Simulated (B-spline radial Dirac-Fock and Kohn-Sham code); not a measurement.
Compton profile of Ds⁷⁷⁺

System: darmstadtium as Ds⁷⁷⁺ in the configuration [Ar] 3d10 4s2 4p3 (predicted ground configuration).

The run's input, task.json:

```json
{"items": [{
  "Z": 110,
  "q": 77,
  "cfg": [[1, 0, 2], [2, 0, 2], [2, 1, 6], [3, 0, 2], [3, 1, 6], [3, 2, 10], [4, 0, 2], [4, 1, 3]],
  "A": 282,
  "rrms": 6.0522,
  "do": ["scatter"],
  "s": [0.0, 0.05, 0.1, 0.15, 0.2, 0.25, 0.3, 0.35, 0.4, 0.45, 0.5, 0.6, 0.7, 0.8, 0.9, 1.0, 1.1, 1.2, 1.4, 1.6, 1.8, 2.0, 2.5, 3.0, 3.5, 4.0, 5.0, 6.0],
  "pz": [0, 0.1, 0.2, 0.3, 0.4, 0.5, 0.6, 0.8, 1.0, 1.2, 1.4, 1.6, 1.8, 2.0, 2.5, 3.0, 4.0, 5.0, 7.0, 10.0, 15.0, 20.0, 30.0, 40.0, 60.0, 100.0],
  "hv_scatter": [1000, 5000, 8047.8, 17479.3, 30000, 50000, 200000, 500000]
}]}
```

Launch: `python xray_run.py task.json out`

Model: the impulse approximation on Dirac-Fock densities. Program: an atomic code on a B-spline grid. pz is in atomic units of momentum; subshell profiles are per electron, for a selection of subshells; open shells are spread over both j values by their weights.

```
 pz   J total   J 2s1/2   J 4p1/2   J 4p3/2
  0    0.8559    0.0198    0.0460    0.0511
0.6    0.8539    0.0198    0.0460    0.0511
0.8    0.8524    0.0198    0.0460    0.0511
  1    0.8505    0.0198    0.0460    0.0510
1.2    0.8481    0.0198    0.0459    0.0510
1.4    0.8453    0.0198    0.0459    0.0510
1.6    0.8421    0.0198    0.0459    0.0509
1.8    0.8385    0.0197    0.0459    0.0509
  2    0.8345    0.0197    0.0458    0.0508
2.5    0.8229    0.0196    0.0456    0.0504
  3    0.8090    0.0195    0.0452    0.0497
  4    0.7754    0.0193    0.0437    0.0473
  5    0.7361    0.0190    0.0412    0.0432
  7    0.6509    0.0183    0.0328    0.0313
 10    0.5382    0.0168    0.0175    0.0138
 15    0.4070    0.0137   0.00515   0.00580
 20    0.2947    0.0103   0.00442   0.00496
 30    0.1447   0.00492   0.00169  0.000909
 40   0.07818   0.00198  0.000364  0.000459
 60   0.02856  0.000498  0.000245  0.000277
100  0.007674  0.000401  7.73e-05  3.30e-05
```

J(0) = 0.8559. The 4s1/2 subshell gives the largest part, 17 %.

Mean momentum ⟨p⟩ by subshell (a.u.): 1s1/2 167, 2s1/2 59.0, 2p1/2 75.2, 2p3/2 51.4, 3s1/2 28.4, 3p1/2 33.5, 3p3/2 26.6, 3d3/2 31.7, 3d5/2 30.0, 4s1/2 17.2, 4p1/2 19.3, 4p3/2 16.8.

Values without a named source are computed, but for edge energies of neutral atoms, which are taken from tables.
